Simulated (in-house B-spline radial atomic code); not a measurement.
Whole-atom quantities along the 44-electron series, configuration [Kr] 4d8. Breit and QED terms are first order and not part of the total energy; the density at the nucleus is averaged over the nuclear charge. Computed with a radial B-spline atomic code at the basis-set limit: Dirac-Hartree-Fock, average of the configuration, finite nuclei.

```tsv
ion	Z	E/Z² (Eh)	Σ<r²> (bohr²)	n(0)/Z³ (bohr⁻³)	Lamb diamagnetic shielding (ppm)	repulsion over attraction	Breit energy (eV)	self-energy (eV)	vacuum polarisation (eV)	Dirac less non-relativistic energy (Eh)
Am51+	95	-3.1745	2.0331	8.004	13138	0.079432	1094.17	1060.8	-262.49	-2778.85
Cm52+	96	?	?	?	?	?	?	?	?	?
Bk53+	97	?	?	?	?	?	?	?	?	?
Cf54+	98	-3.2206	1.8592	9.424	13867.6	0.076276	1224.42	1219.99	-317.66	-3231.67
Es55+	99	-3.2363	1.8057	9.9353	14121.2	0.075244	1270.58	1277.88	-338.51	-3396.26
Fm56+	100	-3.2521	1.7544	10.447	14380.1	0.074222	1318.17	1338.42	-360.64	-3567.99
Md57+	101	?	?	?	?	?	?	?	?	?
No58+	102	-3.2844	1.6576	11.648	14917.2	0.072199	1417.99	1468.21	-409.87	-3935.51
Lr59+	103	-3.3008	1.6119	12.248	15194.9	0.071203	1470.25	1537.81	-436.81	-4131.26
Rf60+	104	-3.3174	1.5679	12.953	15480.4	0.070209	1524.25	1610.93	-465.92	-4336.31
Db61+	105	-3.3343	1.5254	13.707	15773.5	0.069221	1580	1687.84	-497.1	-4550.62
Sg62+	106	-3.3515	1.4846	14.516	16074.5	0.068238	1637.58	1768.85	-530.51	-4774.6
Bh63+	107	-3.369	1.4451	15.382	16383.9	0.067261	1697.05	1854.3	-566.34	-5008.71
Hs64+	108	-3.3867	1.4071	16.343	16702.6	0.066286	1758.54	1943.37	-604.96	-5253.72
```

Problem. Fill in the row of Cm52+.

Solution. E/Z² (Eh): -3.1898; Σ<r²> (bohr²): 1.9727; n(0)/Z³ (bohr⁻³): 8.508; Lamb diamagnetic shielding (ppm): 13376.8; repulsion over attraction: 0.078366; Breit energy (eV): 1136.3; self-energy (eV): 1111.57; vacuum polarisation (eV): -279.9; Dirac less non-relativistic energy (Eh): -2923.6.

Problem. Fill in the row of Bk53+.

Solution. E/Z² (Eh): -3.2051; Σ<r²> (bohr²): 1.9148; n(0)/Z³ (bohr⁻³): 8.9655; Lamb diamagnetic shielding (ppm): 13619.8; repulsion over attraction: 0.077315; Breit energy (eV): 1179.69; self-energy (eV): 1164.6; vacuum polarisation (eV): -298.22; Dirac less non-relativistic energy (Eh): -3074.34.

Problem. Fill in the row of Md57+.

Solution. E/Z² (Eh): -3.2681; Σ<r²> (bohr²): 1.7051; n(0)/Z³ (bohr⁻³): 11.027; Lamb diamagnetic shielding (ppm): 14645.5; repulsion over attraction: 0.073207; Breit energy (eV): 1367.29; self-energy (eV): 1401.81; vacuum polarisation (eV): -384.43; Dirac less non-relativistic energy (Eh): -3747.71.

Problem. With what power of Z does the column «Dirac less non-relativistic energy (Eh)» change over this range?

Solution. A fit of the logarithm of its size against log Z from Z = 95 to 108 has slope 4.96. An unscreened hydrogenic electron would give 4 at low Z; screening and relativity both raise the apparent power.

Run times: 28 timed runs behind this needed 0.04 to 0.86 s of wall time each (median 0.22 s), on one thread (processor not recorded).
